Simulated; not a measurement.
At3+, configuration [Xe] 4f14 5d9.75 6s2 6p2.25 (fractional occupations, a model configuration).

Calculated with a radial shooting solver on a logarithmic mesh with Libxc functionals: scalar-relativistic Kohn-Sham, PBE, spin-polarised, spherical densities, finite nucleus; open shells are filled with parallel spins first (spin-orbit coupling, left out, can overturn this in heavy ions); Fermi nuclear charge, rms radius 5.5391 fm.

Energy parts (eV):
total: -621985.51
kinetic: 710081.28
electron-nucleus: -1555483.10
Hartree: 234573.75
exchange-correlation: -11157.44

Orbitals (lengths in bohr, moments of r in powers of bohr; r(max) is where P^2 peaks):
| orbital | occ. | eigenvalue (eV) | <r^2> | <r^4> | r(max) | <r> |
|---|---|---|---|---|---|---|
| 1s up | 1 | -95889.64 | 0.0003253 | 2.954e-07 | 0.009303 | 0.01529 |
| 1s down | 1 | -95889.58 | 0.0003253 | 2.954e-07 | 0.009303 | 0.01529 |
| 2s up | 1 | -17412.13 | 0.004911 | 0.00004198 | 0.05433 | 0.06431 |
| 2s down | 1 | -17412.07 | 0.004911 | 0.00004198 | 0.05433 | 0.06431 |
| 2p up | 3 | -14820.38 | 0.004236 | 0.00003569 | 0.04555 | 0.05883 |
| 2p down | 3 | -14820.31 | 0.004236 | 0.00003569 | 0.04555 | 0.05883 |
| 3s up | 1 | -4272.922 | 0.03151 | 0.001496 | 0.1533 | 0.1659 |
| 3s down | 1 | -4272.874 | 0.03151 | 0.001496 | 0.1533 | 0.1659 |
| 3p up | 3 | -3537.197 | 0.03294 | 0.001698 | 0.1542 | 0.1685 |
| 3p down | 3 | -3537.143 | 0.03294 | 0.001698 | 0.1542 | 0.1685 |
| 3d up | 5 | -2819.412 | 0.02731 | 0.001304 | 0.1257 | 0.1528 |
| 3d down | 5 | -2819.351 | 0.02731 | 0.001304 | 0.1257 | 0.1528 |
| 4s up | 1 | -1030.959 | 0.1489 | 0.03184 | 0.3435 | 0.3633 |
| 4s down | 1 | -1030.870 | 0.1489 | 0.03184 | 0.3435 | 0.3633 |
| 4p up | 3 | -789.8825 | 0.1713 | 0.04308 | 0.3636 | 0.3884 |
| 4p down | 3 | -789.7920 | 0.1713 | 0.04306 | 0.3636 | 0.3884 |
| 4d up | 5 | -520.9400 | 0.1903 | 0.05652 | 0.3684 | 0.4063 |
| 4d down | 5 | -520.8369 | 0.1903 | 0.05649 | 0.3684 | 0.4063 |
| 4f up | 7 | -226.7253 | 0.2070 | 0.08073 | 0.3275 | 0.4176 |
| 4f down | 7 | -226.6072 | 0.2069 | 0.08060 | 0.3275 | 0.4175 |
| 5s up | 1 | -218.3450 | 0.6949 | 0.6865 | 0.7359 | 0.7881 |
| 5s down | 1 | -218.0031 | 0.6945 | 0.6853 | 0.7359 | 0.7880 |
| 5p up | 3 | -148.7089 | 0.8976 | 1.176 | 0.8191 | 0.8934 |
| 5p down | 3 | -148.3342 | 0.8955 | 1.167 | 0.8191 | 0.8926 |
| 5d up | 5 | -71.1475 | 1.415 | 3.181 | 0.9624 | 1.112 |
| 5d down | 4.75 | -70.5471 | 1.396 | 3.073 | 0.9614 | 1.105 |
| 6s up | 1 | -48.7024 | 3.784 | 20.47 | 1.677 | 1.842 |
| 6s down | 1 | -46.8542 | 3.746 | 20.21 | 1.661 | 1.832 |
| 6p up | 2.25 | -33.6389 | 5.569 | 44.87 | 2.014 | 2.233 |
| 6p down | 0 | -31.5953 | 5.631 | 46.29 | 2.005 | 2.243 |

The highest occupied level is 6p up at -33.639 eV. The density falls to 0.001 e/bohr^3 at r = 3.77 bohr. Summed over all electrons, <r^2> = 47.23 bohr^2, which gives a Langevin (diamagnetic) susceptibility term of -37.4 x 10^-6 cm^3/mol.

Timing: the calculation behind this took 0.29 s on one thread (processor not recorded).
